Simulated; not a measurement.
Species: Ds. Configuration: [Hg] 5f14 6p4 6d9 7s1 7p2 (a chosen configuration; the ground configuration is not known).

Method: Dirac Kohn-Sham, PBE, spin-unpolarised, spherical densities, point nucleus; open shells fill j = l - 1/2 first; computed with a radial shooting solver on a logarithmic mesh with Libxc functionals.

Energy parts (hartree):
part                        energy
total                  -45191.2936
kinetic                 64580.2258
electron-nucleus      -125254.6882
Hartree                 16162.7432
exchange-correlation     -679.5744

Orbitals (lengths in bohr, moments of r in powers of bohr; r(max) is where P^2 peaks):
orbital	occ.	eigenvalue (hartree)	r(max)	<1/r>	<r^4>
1s1/2	2	-6743.475	0.005465	182.8	6.850e-08
2s1/2	2	-1358.314	0.03564	48.51	8.340e-06
2p1/2	2	-1314.631	0.02363	48.11	4.460e-06
2p3/2	4	-953.2574	0.03534	28.13	0.00001275
3s1/2	2	-361.7862	0.1025	16.96	0.0003011
3p1/2	2	-342.4775	0.09374	16.76	0.0002469
3p3/2	4	-255.4234	0.1165	11.43	0.0005262
3d3/2	4	-228.1695	0.08818	11.33	0.0003178
3d5/2	6	-213.0432	0.09376	10.53	0.0003855
4s1/2	2	-102.2457	0.2273	7.187	0.005695
4p1/2	2	-93.22926	0.2223	7.038	0.005568
4p3/2	4	-68.61806	0.2641	5.229	0.01069
4d3/2	4	-55.44394	0.2501	5.061	0.01021
4d5/2	6	-51.41696	0.2609	4.773	0.01195
4f5/2	6	-34.10638	0.2139	4.556	0.009963
4f7/2	8	-32.93126	0.2185	4.448	0.01072
5s1/2	2	-26.08416	0.4544	3.298	0.08424
5p1/2	2	-22.18226	0.4605	3.171	0.09371
5p3/2	4	-15.25598	0.5398	2.471	0.1798
5d3/2	4	-9.81387	0.5599	2.265	0.2436
5d5/2	6	-8.82879	0.5825	2.146	0.2887
6s1/2	2	-4.68206	0.9088	1.448	1.536
6p1/2	2	-3.33269	0.9604	1.327	2.121
5f5/2	6	-2.47798	0.6345	1.757	0.6962
5f7/2	8	-2.27975	0.6474	1.711	0.7711
6p3/2	2	-1.94025	1.155	1.029	4.858
6d3/2	4	-0.47109	1.399	0.7664	18.78
7s1/2	1	-0.41322	2.111	0.5271	70.77
6d5/2	5	-0.36322	1.483	0.7092	26.35
7p1/2	2	-0.15583	2.533	0.4070	230.5
7p3/2	0	-0.05775	3.485	0.2775	1112

The highest occupied level is 7p1/2 at -4.240 eV. Summed over all electrons, <r^2> = 89.33 bohr^2, which gives a Langevin (diamagnetic) susceptibility term of -70.7 x 10^-6 cm^3/mol. The density falls to 0.001 e/bohr^3 at r = 4.70 bohr.

Run time: the run behind this took 0.23 s (wall time) on one thread (processor not recorded).
